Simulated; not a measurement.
Reaction (ligand exchange at a B–C bond): `OBC=S` + `[NH2][AlH2]` → `OB[NH][AlH2]` + `C=S`

Isolated molecules relaxed with PBE0-D4/def2-TZVP; ΔE leaves out vibrations. CCSD(T)/CBS adds triple-zeta CCSD(T) − MP2 to the extrapolated MP2 energy (def2 sets, frozen cores). This one scheme is used for every species. DFT in def2-TZVPP. Each species was taken in one conformer, which may not be the lowest.

```tsv
level	ΔE (kcal/mol)	difference from CCSD(T)/CBS
B2PLYP	-20.7	0.0
revPBE	-19.1	1.6
BHLYP	-21.4	-0.7
LC-ωPBE	-20.7	0.0
CCSD/def2-SVP	-22.0	-1.3
HF/def2-TZVPP	-21.9	-1.2
SCS-MP2/def2-TZVPP	-20.8	-0.1
CCSD/def2-TZVPP	-21.1	-0.4
HF/CBS(def2)	-22.0	-1.3
MP2/CBS(def2)	-20.7	0.0
CCSD(T)/CBS	-20.7	0
```

Largest T1 diagnostic among the species: 0.016.

Leaving LDA and LC-ωPBE aside and taking each functional with its dispersion term where it has one, the values, not all of them listed here, spread over 1.8 kcal/mol, from BHLYP-D4 to revPBE-D4. LDA lies −1.4 kcal/mol from PBE without D4. From BLYP to BHLYP (50 % exact exchange), in def2-TZVPP and without D4, ΔE moves by −1.8 kcal/mol. In def2-TZVPP, CCSD(T) changes the Hartree–Fock value by +0.9 kcal/mol (the triples alone add +0.1 kcal/mol) and MP2 changes it by +0.9 kcal/mol.

CCSD(T)/CBS has its own doubt, a few kJ/mol and more with outer-core shells, so smaller differences from it don't rank the levels.

Wall times of runs on species here (4 to 9 atoms): CCSD(T)/def2-SVP single point (4 runs), 0.3 to 2.4 s each; PBE-D4/def2-TZVPP single point (4 runs), 0.7 to 2.6 s each; BHLYP-D4/def2-TZVPP single point (4 runs), 0.6 to 2.6 s each; PBE0-D4/def2-TZVP vibrational analysis (4 runs), 12 s to 1.8 min each. They ran on 2 threads of Arm Neoverse V1 or Arm Neoverse V2 (where recorded). Some hosts were shared with other jobs. The program was a development build.
